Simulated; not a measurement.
C₁₂H₁₆Hf₆O₃₂ (started as a model of: Hf6O4(OH)4(O2CH)12). Total charge 0; triplet. Geometry r2SCAN-D4/def2-SVP, that of the neutral singlet.

```xyz
66

Hf   -0.609   -1.586   -1.839
Hf    0.609    1.586    1.839
Hf   -2.387    0.739    0.154
Hf    2.387   -0.738   -0.154
Hf    0.445    1.791   -1.692
Hf   -0.445   -1.791    1.692
O    -1.433    0.530   -1.897
O    -1.430   -1.096    0.003
O     0.924   -0.222   -1.531
O     0.749   -2.311   -0.169
O    -0.554    1.710    0.125
O    -1.249    0.300    2.070
O     1.933    1.482   -0.004
O     1.060   -0.392    1.403
O    -2.743   -1.718   -2.449
O    -3.877   -0.236   -1.179
C    -3.793   -1.156   -2.036
O     1.014   -2.786   -2.772
O     2.923   -2.246   -1.698
C     2.260   -2.836   -2.592
O    -0.458   -0.869   -3.938
O     0.213    1.284   -3.845
C    -0.087    0.221   -4.451
O    -1.271   -3.635   -1.283
O    -1.166   -3.765    0.967
C    -1.446   -4.213   -0.177
O    -0.992    2.873    2.690
O    -2.902    2.333    1.616
C    -2.215    3.015    2.423
O     2.722    1.630    2.532
O     3.855    0.149    1.262
C     3.748    0.977    2.205
O     1.155    3.671    1.291
O     1.050    3.801   -0.960
C     1.208    4.286    0.193
O     0.575    0.833    3.931
O    -0.097   -1.320    3.837
C     0.325   -0.295    4.436
O    -3.026    2.488   -1.061
O    -1.221    3.159   -2.237
C    -2.414    3.262   -1.844
O    -3.752   -0.391    1.497
O    -2.515   -2.003    2.478
C    -3.595   -1.403    2.231
O     3.723    0.314   -1.587
O     2.485    1.926   -2.567
C     3.534    1.245   -2.415
O     3.056   -2.411    1.150
O     1.251   -3.081    2.327
C     2.475   -3.104    2.028
H    -2.001    0.740   -2.649
H     1.046   -3.229   -0.236
H    -1.744    0.419    2.891
H     2.700    2.070   -0.005
H    -4.749   -1.503   -2.485
H     2.835   -3.480   -3.292
H    -0.029    0.251   -5.561
H    -1.884   -5.234   -0.216
H    -2.750    3.823    2.968
H     4.664    1.160    2.809
H     1.428    5.375    0.245
H     0.486   -0.392    5.532
H    -2.993    4.125   -2.240
H    -4.507   -1.805    2.723
H     4.390    1.500   -3.076
H     3.109   -3.821    2.592
```

In the def2 sets Hf takes a core potential; there is no spin–orbit coupling. Single mean-field runs in def2-TZVP are fitted with def2-universal-jkfit. At PBE-D4/def2-TZVP the gap within one spin of the charge 0 triplet nearly closes, so an electron or hole may be smeared out by delocalisation error. At PBE0-D4/def2-TZVP a singlet of charge 0 lies 5.64 eV below the triplet at the same geometry.

Estimate the α-spin orbital energies around the gap (eV) with PBE-D4/def2-TZVP, PBE0-D4/def2-TZVP.


```json
{"orbital": "HOMO−5", "PBE-D4/def2-TZVP": "-7.12", "PBE0-D4/def2-TZVP": "-8.65"}
{"orbital": "HOMO−4", "PBE-D4/def2-TZVP": "-7.09", "PBE0-D4/def2-TZVP": "-8.52"}
{"orbital": "HOMO−3", "PBE-D4/def2-TZVP": "-6.73", "PBE0-D4/def2-TZVP": "-8.48"}
{"orbital": "HOMO−2", "PBE-D4/def2-TZVP": "-6.67", "PBE0-D4/def2-TZVP": "-8.14"}
{"orbital": "HOMO−1", "PBE-D4/def2-TZVP": "-6.67", "PBE0-D4/def2-TZVP": "-8.14"}
{"orbital": "HOMO", "PBE-D4/def2-TZVP": "-2.48", "PBE0-D4/def2-TZVP": "-2.34"}
{"orbital": "LUMO", "PBE-D4/def2-TZVP": "-1.89", "PBE0-D4/def2-TZVP": "-1.07"}
{"orbital": "LUMO+1", "PBE-D4/def2-TZVP": "-1.87", "PBE0-D4/def2-TZVP": "-0.95"}
{"orbital": "LUMO+2", "PBE-D4/def2-TZVP": "-1.87", "PBE0-D4/def2-TZVP": "-0.95"}
{"orbital": "LUMO+3", "PBE-D4/def2-TZVP": "-1.51", "PBE0-D4/def2-TZVP": "-0.54"}
{"orbital": "LUMO+4", "PBE-D4/def2-TZVP": "-1.49", "PBE0-D4/def2-TZVP": "-0.54"}
{"orbital": "LUMO+5", "PBE-D4/def2-TZVP": "-1.49", "PBE0-D4/def2-TZVP": "-0.43"}
{"orbital": "β HOMO", "PBE-D4/def2-TZVP": "-6.59", "PBE0-D4/def2-TZVP": "-8.05"}
{"orbital": "β LUMO", "PBE-D4/def2-TZVP": "-6.59", "PBE0-D4/def2-TZVP": "-6.95"}
```

Wall-clock times with 66 atoms in the input: PBE-D4/def2-TZVP single point, 34 s; PBE0-D4/def2-TZVP single point, 92 s. They ran on one NVIDIA H100 GPU, with 11 threads of AMD EPYC 7R13. Launch command: `dft run in.yaml --threads 11 --pin off --events-out ev --progress --plain --max-ram 174080MiB --backend cuda --devices 0, --max-vram 75GiB`. Each time covers all that its run computed. The hosts were shared with other jobs. The program was a development build.
